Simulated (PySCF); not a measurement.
Constitutional and geometric isomers with formula C3H8Si. Gas-phase values, no solvent. One relaxed conformer stands for each flexible species; it need not be the lowest. Strings in code marks are SMILES.

Method: PBE0-D3(BJ)/def2-TZVP run with PySCF. All candidates: neutral, multiplicity 1. Delta-SCF ions had no search for a lower state. 

- LUMO: -0.10 eV
- vertical ionisation energy (Delta-SCF): 7.83 eV
- dipole moment: 2.07 D

Task: Which member has these values?
A) `C/C=[SiH]\C`
B) `C/C=[SiH]/C`
C) `C/C=C/[SiH3]`
D) `C=[Si](C)C`

Result: D, `C=[Si](C)C`. The others give `C/C=C/[SiH3]`: -0.18 eV, 9.53 eV, 1.40 D; `C/C=[SiH]/C`: -0.50 eV, 7.71 eV, 1.22 D; `C/C=[SiH]\C`: -0.48 eV, 7.72 eV, 1.29 D
